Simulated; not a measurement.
Reactions of `FB(F)C(F)(F)F`.

Gas-phase electronic energies from the program, PBE0-D4/def2-TZVP geometries. CCSD(T)/CBS adds triple-zeta CCSD(T) − MP2 to the extrapolated MP2 energy (def2 sets, frozen cores). This one scheme is used for every species. Functionals use def2-TZVPP. B3LYP here is the variant with VWN-RPA as its local correlation; programs differ in this. def2 core potentials past Kr. For Br, Ge, Se, Sn outer-core shells are correlated without core-valence functions, which leaves a few kJ/mol of doubt a bond. Scalar relativity is left out up to krypton. Each species was taken in one conformer, which may not be the lowest.

```tsv
reaction	PBE-D4 (kJ/mol)	B2PLYP (kJ/mol)	B3LYP-D4 (kJ/mol)	ωB97M-V (kJ/mol)	CCSD(T)/CBS(def2) (kJ/mol)
`FB(F)C(F)(F)F` + `CC(=O)O` → `CC(=O)OB(F)F` + `FC(F)F`	-106	-121	-119	-117	-121
`FB(F)C(F)(F)F` + H₂Se → `FB(F)[SeH]` + `FC(F)F`	-84	-86	-82	-81	-87
`FB(F)C(F)(F)F` + `[SiH3][Sn]([Cl])([Cl])[Cl]` → `FB(F)[SiH3]` + `F[C](F)(F)[Sn]([Cl])([Cl])[Cl]`	86	96	94	94	95
`FB(F)C(F)(F)F` + HBr → `FB(F)Br` + `FC(F)F`	-92	-97	-92	-93	-97
`FB(F)C(F)(F)F` + H₂O → `OC(F)(F)F` + `FBF`	-6	-13	-9	-14	-7
`FB(F)C(F)(F)F` + H–F → `FC(F)(F)F` + `FBF`	1	-7	-3	-8	1
`FB(F)C(F)(F)F` + `N[SiH3]` → `FB(F)N[SiH3]` + `FC(F)F`	-138	-148	-146	-144	-148
`FB(F)C(F)(F)F` + NH₃ → `NB(F)F` + `FC(F)F`	-138	-149	-146	-144	-145
`FB(F)C(F)(F)F` + `OC(F)[O][GeH3]` → `OC(F)B(F)F` + `FC(F)(F)[O][GeH3]`	-7	-11	-11	-13	-11
`FB(F)C(F)(F)F` + H₂S → `FB(F)S` + `FC(F)F`	-93	-94	-91	-90	-92
```

Largest T1 diagnostic: 0.015, for `CC(=O)O`.

Wall-clock times of runs on species here (2 to 10 atoms): PBE-D4/def2-TZVPP single point (25 runs), 0.2 to 3.1 s each on 2 to 4 threads, plus one NVIDIA H100 GPU for one of the runs; PBE0-D4/def2-TZVP vibrational analysis (24 runs), 0.8 s to 3.1 min each on 2 to 4 threads, plus one NVIDIA H100 GPU for one of the runs. They ran on various AMD EPYC, Arm Neoverse and Intel Xeon processors (where recorded). Some hosts and some GPUs were shared, so the times are rough. The program was a development build.
